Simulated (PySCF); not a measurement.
Field gradients from PBE0/pcSseg-1 densities (PySCF, non-relativistic) at GFN2-xTB geometries, isolated species, one conformer each; χzz is the principal value of largest magnitude, with Q(14N) = 0.02044 b, Q(33S) = −0.0678 b. GFN2-xTB bond lengths can be off by several hundredths of an ångström, more for odd bonds, and the gradients follow them. The basis is small and wasn't made for field gradients, so the couplings can be 20 % off.

Question: These 14N couplings (χzz in MHz, η) are listed in rising order: (-6.555, 0.08); (-5.539, 0.02); (-5.203, 0.19); (-4.891, 0.31); (-3.521, 0.52); (-3.375, 0.54). Assign them to: N3 (pyrrole-type nitrogen) in `[CH2:1]=[CH:2][n:3]1[n:4][c:5]([CH3:6])[c:7]([CH3:8])[n:9]1`; the cyano nitrogen of `C=C(C)[SiH2]C#N`; N6 (pyridine-type nitrogen) in `[CH2:1]=[CH:2][CH2:3][n:4]1[cH:5][n:6][n:7][c:8]1[CH3:9]`; N4 (pyridine-type nitrogen) in `[CH3:1][CH2:2][c:3]1[n:4][cH:5][n:6][c:7]([CH3:8])[n:9]1`; N6 (pyridine-type nitrogen) in `[CH3:1][CH2:2][c:3]1[cH:4][n:5][n:6][n:7][c:8]1[CH3:9]`; N6 (pyrrole-type nitrogen) in `[CH2:1]=[CH:2][c:3]1[cH:4][n:5][n:6]([CH2:7][CH3:8])[n:9]1`.

Answer: -6.555 MHz, η 0.08: N6 (pyridine-type nitrogen) in `[CH3:1][CH2:2][c:3]1[cH:4][n:5][n:6][n:7][c:8]1[CH3:9]`; -5.539 MHz, η 0.02: the cyano nitrogen of `C=C(C)[SiH2]C#N`; -5.203 MHz, η 0.19: N6 (pyridine-type nitrogen) in `[CH2:1]=[CH:2][CH2:3][n:4]1[cH:5][n:6][n:7][c:8]1[CH3:9]`; -4.891 MHz, η 0.31: N4 (pyridine-type nitrogen) in `[CH3:1][CH2:2][c:3]1[n:4][cH:5][n:6][c:7]([CH3:8])[n:9]1`; -3.521 MHz, η 0.52: N3 (pyrrole-type nitrogen) in `[CH2:1]=[CH:2][n:3]1[n:4][c:5]([CH3:6])[c:7]([CH3:8])[n:9]1`; -3.375 MHz, η 0.54: N6 (pyrrole-type nitrogen) in `[CH2:1]=[CH:2][c:3]1[cH:4][n:5][n:6]([CH2:7][CH3:8])[n:9]1`.

Question: Rank these 33S sites by the size of the quadrupole coupling, smallest first.
A. The sulfide sulfur of `C=Cn1nc(C)cc1SC`
B. The ring sulfur of `Cc1cnsc1N`
C. The ring sulfur of `CC(=O)c1csnn1`

Answer: C (29.65 MHz), B (37.27 MHz), A (46.10 MHz).

All sites together:

```tsv
nucleus	site	Vzz (au)	η	χzz (MHz)
14N	N3 (pyrrole-type nitrogen) in [CH2:1]=[CH:2][n:3]1[n:4][c:5]([CH3:6])[c:7]([CH3:8])[n:9]1	-0.733	0.52	-3.521
14N	the cyano nitrogen of C=C(C)[SiH2]C#N	-1.153	0.02	-5.539
14N	N6 (pyridine-type nitrogen) in [CH2:1]=[CH:2][CH2:3][n:4]1[cH:5][n:6][n:7][c:8]1[CH3:9]	-1.083	0.19	-5.203
14N	N4 (pyridine-type nitrogen) in [CH3:1][CH2:2][c:3]1[n:4][cH:5][n:6][c:7]([CH3:8])[n:9]1	-1.018	0.31	-4.891
14N	N6 (pyridine-type nitrogen) in [CH3:1][CH2:2][c:3]1[cH:4][n:5][n:6][n:7][c:8]1[CH3:9]	-1.365	0.08	-6.555
14N	N6 (pyrrole-type nitrogen) in [CH2:1]=[CH:2][c:3]1[cH:4][n:5][n:6]([CH2:7][CH3:8])[n:9]1	-0.703	0.54	-3.375
33S	the ring sulfur of Cc1cnsc1N	2.339	0.76	-37.27
33S	the ring sulfur of CC(=O)c1csnn1	1.861	0.24	-29.65
33S	the sulfide sulfur of C=Cn1nc(C)cc1SC	-2.894	0.71	46.10
```

Run times: 9 timed runs behind this (PBE0/pcSseg-1 NMR shielding; inputs of 12 to 20 atoms) took 19 to 60 s of wall time each (median 37 s), on one thread of various AMD EPYC and Arm Neoverse processors (where recorded). Some hosts were shared with other jobs, which can slow a run.
